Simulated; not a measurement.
ZnS, closed-shell singlet (the spin of the measured ground state), most abundant isotopes (63.9291 and 31.9721 u). Constants from fifth-degree fits in 1/R to seven points on the lowest solution found; no spin–orbit coupling, no relativity up to Kr; ω_e x_e and α_e move by some per cent with the fit.

Correlated levels freeze the inner cores; with def2 sets outer-core shells near the valence are correlated too. CBS: X⁻³ extrapolation of the correlation energy, Hartree–Fock from the larger set.

Programs: an electronic-structure code (Gaussian basis) for Hartree–Fock, density functionals and correlated methods. Values without a source in brackets are computed.

| level | r_e (Å) | ω_e (cm⁻¹) | ω_e x_e (cm⁻¹) | α_e (cm⁻¹) |
|---|---|---|---|---|
| PBE/def2-TZVPP | 2.0639 | 452.6 | 1.89 | 0.00102 |
| CCSD(T)/CBS(def2-TZVPP, def2-QZVPP) | 2.0517 | 459.5 | 2.01 | 0.00107 |

D_e from total energies of the atoms and the molecule: 1.66 eV at PBE/def2-TZVPP; 1.61 eV at CCSD(T)/CBS(def2-TZVPP, def2-QZVPP).

**Question.** Derive the rotational constants, the centrifugal constant, the fundamental, the zero-point energy and the force constant, and test the Morse rule for the well depth.

**Answer.** 
μ = 21.31305 u.
- PBE/def2-TZVPP: B_e = 16.8576/(μ r_e²) = 0.18569 cm⁻¹; B₀ = B_e − α_e/2 = 0.18518 cm⁻¹; D = 4B_e³/ω_e² = 1.25e-07 cm⁻¹; fundamental ω_e − 2ω_e x_e = 449 cm⁻¹; zero-point energy ω_e/2 − ω_e x_e/4 = 226 cm⁻¹; k = μ(2πcω_e)² = 257 N/m; the line J = 1 ← 0 at 2B₀ = 11.10 GHz; a Morse well would hold ω_e²/(4ω_e x_e) = 3.35 eV against the computed D_e of 1.66 eV
- CCSD(T)/CBS(def2-TZVPP, def2-QZVPP): B_e = 16.8576/(μ r_e²) = 0.18790 cm⁻¹; B₀ = B_e − α_e/2 = 0.18737 cm⁻¹; D = 4B_e³/ω_e² = 1.26e-07 cm⁻¹; fundamental ω_e − 2ω_e x_e = 455 cm⁻¹; zero-point energy ω_e/2 − ω_e x_e/4 = 229 cm⁻¹; k = μ(2πcω_e)² = 265 N/m; the line J = 1 ← 0 at 2B₀ = 11.23 GHz; a Morse well would hold ω_e²/(4ω_e x_e) = 3.26 eV against the computed D_e of 1.61 eV

Doubts at one or more of the structures used: a restricted determinant that unrestricted orbitals would lower (CCSD(T)/CBS(def2-TZVPP, def2-QZVPP)).

Measured for the ground state: ω_e 459 cm⁻¹ [NIST CCCBDB].

The program is a code for electronic structure.
